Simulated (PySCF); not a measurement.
PySCF input (M06-2X/def2-TZVPD):

```python
from pyscf import gto, scf, dft

mol = gto.M(
    atom='''
    Ge   -0.00000000   -0.00000000   -0.35685678
    O     0.00000000    0.00000000    1.42742714
    ''',
    basis='def2-tzvpd',
    charge=1,
    spin=1,
    symmetry='C2v',
    verbose=4,
)

mf = dft.UKS(mol, xc='m062x').density_fit(auxbasis='def2-universal-jkfit')
mf.grids.level = 4
mf.conv_tol = 1e-9
mf.max_cycle = 100
mf.max_memory = 1500
mf.kernel()
if not mf.converged:
    mf = mf.newton()
    mf.kernel(mf.make_rdm1())
mf.analyze()
```

Output:

```
PySCF version 2.14.0

[INPUT] verbose = 4
[INPUT] num. atoms = 2
[INPUT] num. electrons = 39
[INPUT] charge = 1
[INPUT] spin (= nelec alpha-beta = 2S) = 1
[INPUT] symmetry C2v subgroup None
[INPUT] Mole.unit = angstrom
[INPUT] Symbol           X                Y                Z      unit          X                Y                Z       unit  Magmom
[INPUT]  1 Ge     0.000000000000   0.000000000000  -0.356856780000 AA    0.000000000000   0.000000000000  -0.674361579894 Bohr   0.0
[INPUT]  2 O      0.000000000000   0.000000000000   1.427427140000 AA    0.000000000000   0.000000000000   2.697446357371 Bohr   0.0

nuclear repulsion = 75.9236601737239
point group symmetry = Coov, use subgroup C2v
symmetry origin: [0.00000000e+00 0.00000000e+00 7.55890461e-09]
symmetry axis x: [1. 0. 0.]
symmetry axis y: [0. 1. 0.]
symmetry axis z: [0. 0. 1.]
num. orbitals of irrep A1 = 42
num. orbitals of irrep A2 = 10
num. orbitals of irrep B1 = 21
num. orbitals of irrep B2 = 21
number of shells = 32
number of NR pGTOs = 161
number of NR cGTOs = 94
basis = def2-tzvpd
ecp = {}

******** <class 'pyscf.df.df_jk.DFSymAdaptedUKS'> ********
method = DFSymAdaptedUKS
initial guess = minao
damping factor = 0
level_shift factor = 0
DIIS = <class 'pyscf.scf.diis.CDIIS'>
diis_start_cycle = 1
diis_space = 8
diis_damp = 0
SCF conv_tol = 1e-09
SCF conv_tol_grad = None
SCF max_cycles = 100
direct_scf = False
number electrons alpha = 20  beta = 19
XC library pyscf.dft.libxc version 7.1.2
    S. Lehtola, C. Steigemann, M. J. T. Oliveira, and M. A. L. Marques,  SoftwareX 7, 1–5 (2018)
XC functionals = m062x
    Y. Zhao and D. G. Truhlar,  Theor. Chem. Acc. 120, 215 (2008)
    Y. Zhao and D. G. Truhlar,  Theor. Chem. Acc. 120, 215 (2008)
radial grids:
    Treutler-Ahlrichs [JCP 102, 346 (1995); DOI:10.1063/1.469408] (M4) radial grids

becke partition: Becke, JCP 88, 2547 (1988); DOI:10.1063/1.454033
pruning grids: <function nwchem_prune>
grids dens level: 4
symmetrized grids: C2v
atomic radii adjust function: <function treutler_atomic_radii_adjust>
small_rho_cutoff = 0
Freeze 0 electrons in irreps []
    39 free electrons in irreps A1 A2 B1 B2
Set gradient conv threshold to 3.16228e-05
[...]
beta  HOMO (B2) = -0.643381589645761  LUMO (A1) = -0.432063157954914
  HOMO = -0.643381589646  LUMO = -0.432063157955  gap/eV = 5.75027
Extra cycle  E= -2151.82286317263  delta_E= 1.41e-11  |g|= 3.1e-06  |ddm|= 4.15e-06
converged SCF energy = -2151.82286317263  <S^2> = 0.78848136  2S+1 = 2.0381181
**** SCF Summaries ****
Total Energy =                       -2151.822863172634698
Nuclear Repulsion Energy =              75.923660173723931
One-electron Energy =                -3136.431056169651129
Two-electron Energy =                  908.684532823292557
Two-electron Coulomb Energy =          995.959377079669707
DFT Exchange-Correlation Energy =      -87.274844256377136
HOMO-LUMO gap [eV] =                     5.750267417880638
Wave-function symmetry = A1
alpha occupancy for each irrep:     A1   A2   B1   B2
                                    11    1    4    4
beta  occupancy for each irrep:     A1   A2   B1   B2
                                    10    1    4    4
**** MO energy ****
alpha MO #1 (A1 #1), energy= -401.408982396727 occ= 1
alpha MO #2 (A1 #2), energy= -50.9136290430517 occ= 1
alpha MO #3 (B1 #1), energy= -45.4371484144689 occ= 1
alpha MO #4 (B2 #1), energy= -45.4371484144689 occ= 1
alpha MO #5 (A1 #3), energy= -45.4365777857739 occ= 1
alpha MO #6 (A1 #4), energy= -19.9477766540241 occ= 1
alpha MO #7 (A1 #5), energy= -6.87759106886116 occ= 1
alpha MO #8 (B1 #2), energy= -5.0391130543482 occ= 1
alpha MO #9 (B2 #2), energy= -5.03911305434819 occ= 1
alpha MO #10 (A1 #6), energy= -5.03590669350156 occ= 1
alpha MO #11 (A1 #7), energy= -1.77670421257665 occ= 1
alpha MO #12 (A2 #1), energy= -1.77670415103228 occ= 1
alpha MO #13 (A1 #8), energy= -1.77614704675421 occ= 1
alpha MO #14 (B1 #3), energy= -1.77264095152208 occ= 1
alpha MO #15 (B2 #3), energy= -1.77264095152208 occ= 1
alpha MO #16 (A1 #9), energy= -1.34264540341878 occ= 1
alpha MO #17 (A1 #10), energy= -0.852461800975263 occ= 1
alpha MO #18 (A1 #11), energy= -0.702644660680726 occ= 1
alpha MO #19 (B1 #4), energy= -0.682996086524082 occ= 1
alpha MO #20 (B2 #4), energy= -0.682996086524081 occ= 1
alpha MO #21 (B1 #5), energy= -0.328415353737029 occ= 0
alpha MO #22 (B2 #5), energy= -0.328415353737026 occ= 0
alpha MO #23 (A1 #12), energy= -0.205764622471868 occ= 0
alpha MO #24 (A1 #13), energy= -0.140495831472641 occ= 0
alpha MO #25 (A2 #2), energy= -0.0869336846177475 occ= 0
alpha MO #26 (A1 #14), energy= -0.0869325032867465 occ= 0
alpha MO #27 (B1 #6), energy= -0.0622742312164616 occ= 0
alpha MO #28 (B2 #6), energy= -0.062274231216464 occ= 0
alpha MO #29 (B1 #7), energy= -0.056642851958221 occ= 0
alpha MO #30 (B2 #7), energy= -0.05664285195822 occ= 0
alpha MO #31 (A1 #15), energy= -0.0538539596269663 occ= 0
alpha MO #32 (A1 #16), energy= -0.0336139733411851 occ= 0
alpha MO #33 (A1 #17), energy= 0.0493444155358205 occ= 0
alpha MO #34 (A2 #3), energy= 0.114433323818173 occ= 0
alpha MO #35 (A1 #18), energy= 0.114435253477765 occ= 0
alpha MO #36 (B1 #8), energy= 0.119215290283224 occ= 0
alpha MO #37 (B2 #8), energy= 0.119215290283224 occ= 0
alpha MO #38 (A1 #19), energy= 0.168964963742184 occ= 0
alpha MO #39 (B1 #9), energy= 0.204305453635052 occ= 0
alpha MO #40 (B2 #9), energy= 0.204305453635042 occ= 0
alpha MO #41 (A1 #20), energy= 0.236137685056334 occ= 0
alpha MO #42 (A2 #4), energy= 0.239672364640757 occ= 0
alpha MO #43 (A1 #21), energy= 0.239672599687728 occ= 0
alpha MO #44 (A1 #22), energy= 0.311641109475403 occ= 0
alpha MO #45 (B1 #10), energy= 0.361829136638195 occ= 0
alpha MO #46 (B2 #10), energy= 0.361829136638194 occ= 0
alpha MO #47 (A1 #23), energy= 0.445043829655127 occ= 0
alpha MO #48 (B1 #11), energy= 0.498282911639188 occ= 0
alpha MO #49 (B2 #11), energy= 0.498282911639175 occ= 0
alpha MO #50 (A1 #24), energy= 0.590060502017408 occ= 0
alpha MO #51 (B1 #12), energy= 0.753676996216266 occ= 0
alpha MO #52 (B2 #12), energy= 0.753676996216269 occ= 0
alpha MO #53 (B1 #13), energy= 0.766923504704721 occ= 0
alpha MO #54 (B2 #13), energy= 0.766923504704712 occ= 0
alpha MO #55 (A2 #5), energy= 0.775651166681512 occ= 0
alpha MO #56 (A1 #25), energy= 0.775652102108941 occ= 0
alpha MO #57 (A1 #26), energy= 0.812581240662387 occ= 0
alpha MO #58 (A1 #27), energy= 0.829248514660297 occ= 0
alpha MO #59 (A2 #6), energy= 0.829248753526325 occ= 0
alpha MO #60 (A1 #28), energy= 0.849389547813307 occ= 0
alpha MO #61 (B1 #14), energy= 0.984866171444188 occ= 0
alpha MO #62 (B2 #14), energy= 0.984866171444173 occ= 0
alpha MO #63 (A1 #29), energy= 1.14362772645188 occ= 0
alpha MO #64 (A1 #30), energy= 1.52725331268184 occ= 0
alpha MO #65 (A2 #7), energy= 1.52725641561308 occ= 0
alpha MO #66 (B1 #15), energy= 1.73008957119951 occ= 0
alpha MO #67 (B2 #15), energy= 1.73008957119952 occ= 0
alpha MO #68 (A1 #31), energy= 1.88136440358198 occ= 0
alpha MO #69 (A2 #8), energy= 2.42489112609409 occ= 0
alpha MO #70 (A1 #32), energy= 2.42489261540382 occ= 0
alpha MO #71 (A1 #33), energy= 2.44208575462499 occ= 0
alpha MO #72 (B1 #16), energy= 2.4441526951939 occ= 0
alpha MO #73 (B2 #16), energy= 2.44415269519391 occ= 0
alpha MO #74 (B1 #17), energy= 2.56689078050979 occ= 0
alpha MO #75 (B2 #17), energy= 2.56689078050979 occ= 0
alpha MO #76 (A1 #34), energy= 2.7250734910473 occ= 0
alpha MO #77 (A1 #35), energy= 3.12964394951911 occ= 0
alpha MO #78 (B1 #18), energy= 3.52930804549616 occ= 0
alpha MO #79 (B2 #18), energy= 3.52930804549616 occ= 0
alpha MO #80 (A1 #36), energy= 4.04490455480745 occ= 0
alpha MO #81 (A1 #37), energy= 4.87452149333288 occ= 0
alpha MO #82 (A1 #38), energy= 4.89880118262821 occ= 0
alpha MO #83 (A2 #9), energy= 4.89887951054451 occ= 0
alpha MO #84 (B1 #19), energy= 4.9086282945774 occ= 0
alpha MO #85 (B2 #19), energy= 4.90862829457738 occ= 0
alpha MO #86 (B1 #20), energy= 5.01736196657071 occ= 0
alpha MO #87 (B2 #20), energy= 5.01736196657072 occ= 0
alpha MO #88 (A1 #39), energy= 5.41739787458905 occ= 0
alpha MO #89 (A2 #10), energy= 6.0953597292285 occ= 0
alpha MO #90 (A1 #40), energy= 6.09550880868441 occ= 0
alpha MO #91 (B1 #21), energy= 6.18994520425601 occ= 0
alpha MO #92 (B2 #21), energy= 6.18994520425601 occ= 0
alpha MO #93 (A1 #41), energy= 6.62277028304408 occ= 0
alpha MO #94 (A1 #42), energy= 43.2615984432984 occ= 0
beta  MO #1 (A1 #1), energy= -401.408299025842 occ= 1
beta  MO #2 (A1 #2), energy= -50.9131624451048 occ= 1
beta  MO #3 (B1 #1), energy= -45.4372043513541 occ= 1
beta  MO #4 (B2 #1), energy= -45.4372043513541 occ= 1
beta  MO #5 (A1 #3), energy= -45.4343415175979 occ= 1
beta  MO #6 (A1 #4), energy= -19.9331527536774 occ= 1
beta  MO #7 (A1 #5), energy= -6.87676140772273 occ= 1
beta  MO #8 (B1 #2), energy= -5.03953670323483 occ= 1
[...]
```
